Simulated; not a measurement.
Species: AlH4SF, charge 0, singlet. AlH4SF (SMILES S.[F][AlH2]).
B3LYP-D3(BJ)/def2-TZVP minimum from the program:
```
Al
F 1 1.6762
H 1 1.5790 2 116.04
H 1 1.5790 3 123.45 2 155.30
S 1 2.5796 3 97.92 2 -99.71
H 5 1.3451 1 94.65 3 163.86
H 5 1.3451 6 92.87 1 94.91
```

Wanted: atomisation energy (electronic, to ground-state atoms), in kcal/mol. Open shells are spin-unrestricted; no spin-orbit coupling. CBS(X,Y): correlation extrapolated as X^-3, Hartree-Fock from the larger set. A bracket is a step between two methods taken in the basis named. The functionals are non-relativistic, so their misses hold any scalar relativity. Double hybrids freeze cores in their MP2 part. '+ core + X2C': CCSD(T) terms for core correlation (cc-pwCVTZ, 1s frozen past Ne) and scalar relativity (cc-pVTZ-DK). For partners of very few electrons the exact lower level stands in for a higher one.

CCSD(T)/CBS(cc-pV(T+d)Z,cc-pV(Q+d)Z) + [CCSDT(Q) - CCSD(T)]/cc-pV(D+d)Z + core + X2C gives 485.3 kcal/mol.

Q: How far off this value is PBE/def2-TZVPD, in which direction, and which of these levels come nearer: r2SCAN/def2-TZVPD, B3LYP/def2-TZVPD, PBE0/def2-TZVPD, wB97M-V/def2-TZVPD, B2PLYP/def2-TZVPD, CCSD(T)/CBS(cc-pV(T+d)Z,cc-pV(Q+d)Z) + core + X2C?

A: PBE gives 475.2 kcal/mol, 10.1 kcal/mol below it. Differences of the others: r2SCAN/def2-TZVPD -3.7; B3LYP/def2-TZVPD -10.5; PBE0/def2-TZVPD -15.8; wB97M-V/def2-TZVPD -2.0; B2PLYP/def2-TZVPD -12.3; CCSD(T)/CBS(cc-pV(T+d)Z,cc-pV(Q+d)Z) + core + X2C -0.4 kcal/mol. Nearer than PBE: r2SCAN/def2-TZVPD, wB97M-V/def2-TZVPD, CCSD(T)/CBS(cc-pV(T+d)Z,cc-pV(Q+d)Z) + core + X2C.
